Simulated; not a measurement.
Consider the formal exchange of groups at a Mo–N bond: `[NH2][Mo](=[O])(=[S])[Cl]` + CH₄ → `[CH3][Mo](=[O])(=[S])[Cl]` + NH₃.

Program: an electronic-structure code. Geometries: PBE0-D4/def2-TZVP. ΔE: electronic, gas phase. CBS: MP2 limit from def2 TZ/QZ plus the TZ coupled-cluster correction, frozen cores. This one scheme is used for every species. Functionals use def2-TZVPP. B3LYP here is the variant with VWN-RPA as its local correlation; programs differ in this. HSE06 is defined as in plane-wave codes. Elements past krypton have def2 core potentials. For Mo outer-core shells are correlated without core-valence functions, which leaves a few kJ/mol of doubt a bond. One conformer a species, not always the lowest.

`[NH2][Mo](=[O])(=[S])[Cl]`:

```xyz
7

N     0.221    0.327   -1.145
Mo   -0.099   -0.113    0.681
O     0.143    1.259    1.596
S    -2.085   -0.794    0.859
Cl    1.326   -1.732    1.355
H    -0.267   -0.085   -1.928
H     0.760    1.137   -1.418
```

CH₄:

Z-matrix (Å, degrees):
```
C
H 1 1.090
H 1 1.090 2 109.5
H 1 1.090 2 109.5 3 -120.0
H 1 1.090 2 109.5 3 120.0
```

`[CH3][Mo](=[O])(=[S])[Cl]`:

Z-matrix (Å, degrees):
```
C
Mo 1 2.085
H 1 1.096 2 106.5
H 1 1.093 2 108.6 3 -119.0
H 1 1.091 2 112.0 3 119.7
O 2 1.663 1 104.6 3 -63.7
S 2 2.099 1 104.6 3 -178.5
Cl 2 2.245 1 110.6 3 59.0
```

NH₃:

Cartesian coordinates in Å:
```
N 0.227 0.087 -0.143
H -0.629 0.257 -0.657
H 0.263 -0.906 0.053
H 0.138 0.562 0.747
```

(1) Is it downhill or uphill in electronic energy at CCSD(T)/CBS, and by how much? (Estimate.)

(2) What do these levels give: LDA (SPW92), r2SCAN0-D4, ωB97M-V, B2PLYP, PBE-QIDH, r2SCAN, PBE0, B3LYP, r2SCAN0, HSE06, CAM-B3LYP, SCS-MP2/def2-TZVPP? (Estimate.)

(3) What do rigid-rotor, harmonic-oscillator terms from PBE0-D4/def2-TZVP frequencies (298.15 K, 1 bar) make of the CCSD(T)/CBS value? (Best estimate.)

Largest T1 diagnostic among the species: 0.025, so the coupled-cluster value is less sure than usual.

## Answers

(1) The program gave: Uphill: ΔE = +19.8 kcal/mol.

(2) The program gave: LDA (SPW92) 22.9, r2SCAN0-D4 21.4, ωB97M-V 20.7, B2PLYP 22.1, PBE-QIDH 20.8, r2SCAN 22.5, PBE0 21.2, B3LYP 22.4, r2SCAN0 21.4, HSE06 21.2, CAM-B3LYP 22.6, SCS-MP2/def2-TZVPP 21.1 kcal/mol.

(3) Computed: ΔZPE = -0.4 kcal/mol, ΔH = +19.7 kcal/mol, ΔS = 16 J/(mol·K), ΔG = +18.6 kcal/mol.

From PBE to PBE0 (25 % exact exchange), in def2-TZVPP and without D4, ΔE moves by −0.9 kcal/mol. Leaving LDA and LC-ωPBE aside and taking each functional with its dispersion term where it has one, the values, not all of them listed here, spread over 2.5 kcal/mol, from ωB97M-V to BLYP-D4. LDA lies +0.8 kcal/mol from PBE without D4. At CCSD(T), def2-SVP lies +4.0 kcal/mol from the extrapolated value and def2-TZVPP +0.3 kcal/mol.

Wall-clock times of runs on species here (4 to 8 atoms): BLYP-D4/def2-TZVPP single point (4 runs), 0.25 to 2.5 s each; LC-wPBE/def2-TZVPP single point (2 runs), 0.75 to 2 s each; B97M-V/def2-TZVPP single point (4 runs), 1 to 11 s each; CCSD(T)/def2-SVP single point (4 runs), 0.2 to 10 s each; PBE0-D4/def2-TZVP relaxation (4 runs), 0.85 to 31 s each; PBE0-D4/def2-TZVP vibrational analysis (4 runs), 1.7 s to 2 min each. They ran on 2 to 4 threads of AMD EPYC 7R13 or Intel Xeon 6975P-C (where recorded). Some hosts were shared, and the program was a development build.
